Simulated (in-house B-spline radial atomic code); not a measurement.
Ionisation energies along the 14-electron series, configuration [Ne] 3s2 3p2, as differences of self-consistent energies. NIST's values go from ground level to ground level; the uncertainty of those that are theory runs from under 0.1 % in few-electron ions to several per cent in heavy many-electron ones. Computed with an all-electron radial atomic-structure program (B-spline basis): non-relativistic Hartree-Fock, average of the configuration, point nuclei.

This level leaves out relativity, spin-orbit splitting included, which matters for heavy ions.

| ion | configuration after | ionisation energy (eV) | IE/(q+1)² (eV) | -ε less Coulomb ΔSCF (eV) | tabulated value (eV) | computed minus tabulated (eV) |
| --- | --- | --- | --- | --- | --- | --- |
| Tl67+ | [Ne] 3s2 3p1 | 7554.6 | 1.6338 | 0.48006 | 8260 | -705 |
| Pb68+ | [Ne] 3s2 3p1 | 7770.2 | 1.6321 | 0.48038 | 8520 | -750 |
| Bi69+ | [Ne] 3s2 3p1 | 7988.8 | 1.6304 | 0.48068 | 8780 | -791 |
| Po70+ | [Ne] 3s2 3p1 | 8210.5 | 1.6287 | 0.48098 | 9050 | -840 |
| At71+ | [Ne] 3s2 3p1 | 8435.2 | 1.6272 | 0.48127 | 9330 | -895 |
| Rn72+ | [Ne] 3s2 3p1 | 8662.9 | 1.6256 | 0.48156 | 9610 | -947 |
| Fr73+ | [Ne] 3s2 3p1 | 8893.6 | 1.6241 | 0.48184 | 9890 | -996 |
| Ra74+ | [Ne] 3s2 3p1 | ? | ? | ? | ? | ? |
| Ac75+ | [Ne] 3s2 3p1 | 9364.1 | 1.6212 | 0.48238 | 10480 | -1116 |
| Th76+ | [Ne] 3s2 3p1 | ? | ? | ? | ? | ? |
| Pa77+ | [Ne] 3s2 3p1 | 9846.7 | 1.6185 | 0.4829 | 11100 | -1253 |
| U78+ | [Ne] 3s2 3p1 | ? | ? | ? | ? | ? |
| Np79+ | [Ne] 3s2 3p1 | 10341.4 | 1.6158 | 0.48339 | 11730 | -1389 |
| Pu80+ | [Ne] 3s2 3p1 | 10593.2 | 1.6146 | 0.48363 | 12060 | -1467 |

Fill in the row of Ra74+.

ionisation energy (eV): 9127.3; IE/(q+1)² (eV): 1.6226; -ε less Coulomb ΔSCF (eV): 0.48211; tabulated value (eV): 10190; computed minus tabulated (eV): -1063.

Fill in the row of Th76+.

ionisation energy (eV): 9603.9; IE/(q+1)² (eV): 1.6198; -ε less Coulomb ΔSCF (eV): 0.48264; tabulated value (eV): 10790; computed minus tabulated (eV): -1186.

Fill in the row of U78+.

ionisation energy (eV): 10092.5; IE/(q+1)² (eV): 1.6171; -ε less Coulomb ΔSCF (eV): 0.48314; tabulated value (eV): 11410; computed minus tabulated (eV): -1318.

Timing: 28 timed runs behind this needed 0.03 to 0.13 s of wall time each (median 0.04 s), on one thread (processor not recorded).
